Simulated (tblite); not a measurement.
Species: CH9NPSi2 (doublet state).
Z-matrix (Å and degrees, GFN2-xTB geometry), rows numbered from 1:
```
C 
N   1  1.4471
Si  2  1.7386  1  118.08
Si  2  1.7294  1  120.03  3   166.62
P   4  2.2400  2  107.84  1    30.76
H   1  1.0942  2  111.43  3   -75.74
H   1  1.0906  2  110.40  3    44.56
H   1  1.0926  2  110.15  3   164.24
H   3  1.4601  2  111.31  1    98.68
H   3  1.4604  2  107.65  1   -26.60
H   4  1.4644  2  104.71  1   154.30
H   4  1.4721  2  113.49  1   -86.00
H   5  1.3828  4   95.33  2    68.97
H   5  1.3805  4   94.24  2   161.80
```

Computed values, GFN2-xTB/tblite, gas phase, harmonic and unscaled. Errors from tens to a few hundred cm⁻¹ against measured bands are possible. Modes of hydrogen on phosphorus and silicon can be 10 to 20 % off. One conformer, not necessarily the lowest. Open shells enter through the occupations alone, without spin polarisation, and single modes of such species can be off by tens of per cent.

Harmonic wavenumbers (cm⁻¹): 37.1, 60.3, 114.8, 130.5, 143.0, 196.6, 202.7, 331.2, 438.4, 482.7, 553.4, 575.5, 580.6, 632.5, 663.4, 692.7, 726.6, 743.4, 793.3, 930.2, 1093.5, 1145.2, 1147.0, 1174.6, 1427.8, 1486.6, 1500.3, 2161.5, 2230.9, 2264.3, 2269.8, 2313.7, 2400.9, 2924.2, 2956.1, 2982.3.

A = 5402, B = 1212, C = 1045 MHz; mass 122.001 u (most abundant isotopes); point group C1, symmetry number 1; spin multiplicity 2.

Question: What is the zero-point energy?

Answer: ½Σν̃ = 20254 cm⁻¹ = 242.29 kJ/mol.

Question: What is S at 200 K and 1 bar for an ideal gas of classical rigid rotors and harmonic oscillators?

Answer: Translation 160.47, rotation 113.19, vibration 84.15, spin (R ln 2) 5.76: S = 363.6 J/(mol K).

Question: And Cp and H(200 K) − H(0)?

Answer: Cp = 115.97 J/(mol K), of which vibrations give 82.71 (their classical limit is 36 R = 299.3); H(200 K) − H(0) = 15.47 kJ/mol without the zero-point energy, 8.82 from vibrations.

Question: How do the functions run with temperature in this model?

Answer: 
| T (K) | S (J/(mol K)) | Cp (J/(mol K)) | H − H(0) (kJ/mol) | G − H(0) (kJ/mol) | ln q(vib) |
| --- | --- | --- | --- | --- | --- |
| 100 | 297.1 | 80.1 | 5.68 | -24.03 | 2.07 |
| 300 | 417.1 | 149.3 | 28.79 | -96.34 | 7.40 |
| 500 | 505.6 | 197.9 | 63.86 | -188.96 | 12.18 |
| 800 | 609.5 | 244.1 | 130.73 | -356.91 | 18.51 |
| 1000 | 666.3 | 264.6 | 181.70 | -484.63 | 22.24 |

q(vib) and H(0) count from the zero-point level.

Question: Which modes carry the vibrational entropy at 200 K?

Answer: 37.1 cm⁻¹: 19.32; 60.3 cm⁻¹: 15.32; 114.8 cm⁻¹: 10.14; 130.5 cm⁻¹: 9.14; 143.0 cm⁻¹: 8.44; 196.6 cm⁻¹: 6.09 J/(mol K); the other 30 give 15.70 together.

Hindered rotation and anharmonicity are outside this model. Other conformers, if any are populated, would add a mixing term that is left out. The structure is chiral; the term R ln 2 for an equal mix with its mirror image is left out.

The run took 0.46 s wall on one thread of an Arm Neoverse V1, shared host with 32 logical CPUs at a one-minute load of 16. This covers the Hessian and the dipole derivatives.
